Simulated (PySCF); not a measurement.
Molecule: `InChI=1S/C2H10BP/c1-4(2)3/h4H,1-3H3`.

Bonds (- single, = double, # triple, : aromatic): B1-P2 1.907 Å, P2-C3 1.821 Å, P2-C4 1.821 Å. B1 carries H5, H6, H7; P2 carries H8; C3 carries H9, H10, H11; C4 carries H12, H13, H14. Formal charges: B1 -1, P2 +1.

Geometry PBE0-D3(BJ)/def2-SVP throughout; GIAO in PySCF, gas phase, one conformer, non-relativistic; equivalent atoms averaged; functional PBE0.

For orientation, IGLO-III gives these absolute shieldings σ: B1 145.9, P2 342.4, C3/C4 173.2, H8 26.36, H5/H6/H7 30.49, H9/H10/H11/H12/H13/H14 30.17 ppm.

A run gave: B1 149.6, P2 369.6, C3/C4 177.1, H8 26.40, H5/H6/H7 30.47, H9/H10/H11/H12/H13/H14 30.09 ppm (absolute shieldings σ).

Problem. Which basis set was used in that run?
A. cc-pVDZ
B. cc-pVTZ
C. pcSseg-0
D. aug-cc-pVDZ

Solution. B. P2 tells them apart best: cc-pVTZ gives 369.6, pcSseg-0 gives 453.7, cc-pVDZ gives 430.4, aug-cc-pVDZ gives 428.0 ppm.

Time and hardware: 5 timed runs behind this (inputs of 14 atoms) took 4 to 25 s of wall time each (median 15 s), on one thread of Arm Neoverse V1. The hosts were shared with other jobs.
